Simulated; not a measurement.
Db III, configuration [Rn] 5f14 6d2 7s1. All-electron calculation, scalar-relativistic Kohn-Sham, r2SCAN, spin-unpolarised, spherical densities, finite nucleus; meta-GGA in the generalised Kohn-Sham scheme; Fermi nuclear charge, rms radius 5.96 fm (estimated from 0.836 A^(1/3) + 0.57 fm). Program: a radial shooting solver on a logarithmic mesh with Libxc functionals.

Normalised radial functions P(r) = r R(r), r in bohr:

r	5p
0.0005565	0.0040
0.0008922	0.0084
0.001419	0.0171
0.002275	0.0351
0.003618	0.0697
0.005801	0.1356
0.009226	0.2440
0.01467	0.3889
0.02352	0.4873
0.03741	0.3207
0.05998	-0.2659
0.09539	-0.6590
0.1529	0.2019
0.2432	0.9016
0.3868	-0.6889
0.6202	-1.5239
0.9863	-0.5013
1.581	-0.0349
2.515	-0.0004
4.032	0.0000
6.412	0.0000

5p: eigenvalue -377.68 eV, 3 radial nodes at r = 0.0499, 0.142, 0.331 bohr, <r> = 0.590 bohr, 90 % of the charge inside 0.837 bohr.

The calculation behind this took 0.11 s of wall time on one thread (processor not recorded).
